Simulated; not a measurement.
Values are calculated unless marked as measured or tabulated.
All-electron atom: Ac2+ in [Rn] 7p1 (not the ground configuration).

Code: a radial shooting solver on a logarithmic mesh with Libxc functionals. Model: Dirac Kohn-Sham, PBE, spin-unpolarised, spherical densities, finite nucleus; open shells fill j = l - 1/2 first; Fermi nuclear charge, rms radius 5.6697 fm.

Energy parts (hartree):
total: -25772.7063
kinetic: 31001.1793
electron-nucleus: -65962.3050
Hartree: 9638.3447
exchange-correlation: -449.9254

Orbitals (lengths in bohr, moments of r in powers of bohr):
orbital  occ.  eigenvalue (hartree)       <r^4>   <1/r>
1s1/2       2             -3923.799   2.337e-07   115.6
2s1/2       2             -724.1113  0.00003224   29.03
2p1/2       2             -698.0619  0.00001859   29.00
2p3/2       4             -578.6464  0.00003335   21.93
3s1/2       2             -180.9513    0.001150   10.60
3p1/2       2             -168.9937   0.0009800   10.51
3p3/2       4             -141.7277    0.001502   8.649
3d3/2       4             -122.3482   0.0009602   8.552
3d5/2       6             -116.7219    0.001087   8.163
4s1/2       2             -45.36356     0.02383   4.534
4p1/2       2             -40.00838     0.02448   4.426
4p3/2       4             -33.02427     0.03630   3.785
4d3/2       4             -24.37111     0.03908   3.600
4d5/2       6             -23.07603     0.04368   3.464
4f5/2       6             -11.73805     0.05057   3.180
4f7/2       8             -11.41186     0.05345   3.129
5s1/2       2             -10.15295      0.4605   1.980
5p1/2       2              -8.13423      0.5669   1.868
5p3/2       4              -6.56785      0.8515   1.633
5d3/2       4              -3.61539       1.575   1.403
5d5/2       6              -3.38843       1.784   1.353
6s1/2       2              -2.02518       11.50  0.8283
6p1/2       2              -1.45976       18.69  0.7321
6p3/2       4              -1.20435       29.47  0.6423
7p1/2       1              -0.42459       607.5  0.2913
7p3/2       0              -0.38255       853.2  0.2654

The highest occupied level is 7p1/2 at -11.554 eV. The density falls to 0.001 e/bohr^3 at r = 4.77 bohr. The electron density at the nucleus is 4.846e+06 e/bohr^3.

Run time: the run behind this took 0.24 s (wall time) on one thread (processor not recorded).
